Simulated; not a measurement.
Q: The mean radii <r> (bohr) of the occupied orbitals of an atom or ion are listed with their occupations. Method: Dirac Kohn-Sham, LDA (Slater exchange, VWN5 correlation), spin-unpolarised, spherical densities, finite nucleus; Fermi nuclear charge, rms radius of each element as measured or else 0.836 A^(1/3) + 0.57 fm; computed with a radial shooting solver on a logarithmic mesh with Libxc functionals.

| orbital | occ. | <r> |
|---|---|---|
| 1s1/2 | 2 | 0.01324 |
| 2s1/2 | 2 | 0.05473 |
| 2p1/2 | 2 | 0.04414 |
| 2p3/2 | 4 | 0.05464 |
| 3s1/2 | 2 | 0.1426 |
| 3p1/2 | 2 | 0.1337 |
| 3p3/2 | 4 | 0.1526 |
| 3d3/2 | 4 | 0.1314 |
| 3d5/2 | 6 | 0.1369 |
| 4s1/2 | 2 | 0.3094 |
| 4p1/2 | 2 | 0.3071 |
| 4p3/2 | 4 | 0.3443 |
| 4d3/2 | 4 | 0.3400 |
| 4d5/2 | 6 | 0.3510 |
| 4f5/2 | 6 | 0.3380 |
| 4f7/2 | 8 | 0.3434 |
| 5s1/2 | 2 | 0.6400 |
| 5p1/2 | 2 | 0.6637 |
| 5p3/2 | 4 | 0.7439 |
| 5d3/2 | 4 | 0.8288 |
| 5d5/2 | 6 | 0.8573 |
| 6s1/2 | 2 | 1.422 |
| 6p1/2 | 2 | 1.595 |
| 6p3/2 | 4 | 1.856 |
| 7s1/2 | 1 | 3.745 |
| 5f5/2 | 6 | 1.404 |

Name the element and its charge. Open shells, if any, fill j = l - 1/2 first.

A: Z = 94, plutonium, charge +1: Pu+ in [Rn] 5f6 7s1. The 1s radius gives Z: for a bare nucleus <r> = (2 gamma + 1)/(2Z) with gamma = sqrt(1 - (Z/c)^2), 0.01306 bohr for Z = 94, and screening makes it slightly larger (0.01324 here). The occupations add up to 93, and the charge is Z minus that.

The calculation behind this took 0.24 s of wall time on one thread (processor not recorded).
